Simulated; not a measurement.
`C[SiH2][GeH2][SH]` + CH₃OH → `C[O][GeH2][SH]` + `C[SiH3]`  (cleavage of the Ge–Si bond)

Calculated with an electronic-structure code (gas phase, PBE0-D4/def2-TZVP geometries, no zero-point term in ΔE). CCSD(T)/CBS adds triple-zeta CCSD(T) − MP2 to the extrapolated MP2 energy (def2 sets, frozen cores). This one scheme is used for every species. Functionals use def2-TZVPP. B3LYP here is the variant with VWN-RPA as its local correlation; programs differ in this. For Ge outer-core shells are correlated without core-valence functions, which leaves a few kJ/mol of doubt a bond. Scalar relativity is left out up to krypton. Each species was taken in one conformer, which may not be the lowest.

`C[SiH2][GeH2][SH]`:

```xyz
12

C     0.733   -0.968    1.418
Si   -0.366    0.459    0.912
Ge   -0.943    0.248   -1.389
S     0.961    0.155   -2.565
H     0.194   -1.915    1.349
H     1.082   -0.845    2.445
H     1.603   -1.024    0.759
H     0.347    1.758    1.061
H    -1.602    0.515    1.742
H    -1.625   -1.091   -1.721
H    -1.825    1.392   -1.927
H     1.440    1.314   -2.085
```

CH₃OH:

```xyz
6

C     0.071    0.271    0.220
O    -0.218   -1.058   -0.150
H     0.166    0.287    1.306
H    -0.728    0.967   -0.063
H     1.016    0.628   -0.209
H    -0.307   -1.096   -1.104
```

`C[O][GeH2][SH]`:

```xyz
10

C     1.243    0.474    0.874
O     0.010   -0.191    1.028
Ge   -0.776   -0.879   -0.405
S    -1.198    0.696   -1.912
H     2.025   -0.195    0.491
H     1.554    0.835    1.857
H     1.162    1.333    0.198
H     0.177   -1.858   -1.111
H    -2.059   -1.506    0.142
H    -2.140    1.292   -1.163
```

`C[SiH3]`:

Cartesian coordinates in Å:
```
C -0.556 -0.752 -0.315
Si 0.498 0.673 0.282
H -1.611 -0.572 -0.097
H -0.262 -1.683 0.174
H -0.451 -0.887 -1.394
H 0.094 1.941 -0.384
H 1.934 0.427 -0.019
H 0.355 0.853 1.752
```

```tsv
level	ΔE (kJ/mol)
ωB97X-V	-21.1
ωB97M-V	-19.0
B3LYP	-20.5
MP2/def2-TZVPP	-24.4
SCS-MP2/def2-TZVPP	-29.5
CCSD/def2-TZVPP	-21.7
HF/def2-QZVPP	-36.7
CCSD/CBS(def2)	-16.2
```

**Question.** What does CCSD(T)/CBS give? (Estimate.)

**Answer.** Computed: -15.8 kJ/mol. The listed levels differ from it by -5.3, -3.2, -4.7, -8.6, -13.7, -5.9, -20.9, -0.4 kJ/mol.

Largest T1 diagnostic among the species: 0.012.

In def2-TZVPP, CCSD(T) changes the Hartree–Fock value by +14.2 kJ/mol (the triples alone add +0.3 kJ/mol) and MP2 changes it by +11.2 kJ/mol. The D4 term adds +3.1 kJ/mol with B3LYP and +2.0 kJ/mol with PBE0; it sums over pairs of atoms, weighted by their polarisabilities, and B3LYP, whose exchange is more repulsive, gets the larger term.

CCSD(T)/CBS has its own doubt, a few kJ/mol and more with outer-core shells, so smaller differences from it don't rank the levels.

Wall times of runs on species here (6 to 12 atoms): PBE0-D4/def2-TZVPP single point (4 runs), 0.7 to 5.5 s each on 2 to 4 threads; CCSD(T)/def2-TZVPP single point (4 runs), 3.4 s to 5.3 min each on 2 to 4 threads, plus one NVIDIA H100 GPU for one of the runs; wB97X-V/def2-TZVPP single point (4 runs), 2.1 to 13 s each on 2 to 4 threads; PBE0-D4/def2-TZVP relaxation (4 runs), 2.9 to 46 s each on 2 to 4 threads, plus one NVIDIA H100 GPU for one of the runs; MP2/def2-QZVPP single point (2 runs), 3.1 to 37 s each on 2 to 4 threads, plus one NVIDIA H100 GPU for one of the runs; CCSD(T)/def2-QZVPP single point, 87 s on 2 threads. They ran on various AMD EPYC and Arm Neoverse processors (where recorded). Some hosts and some GPUs were shared with other jobs. The program was a development build.
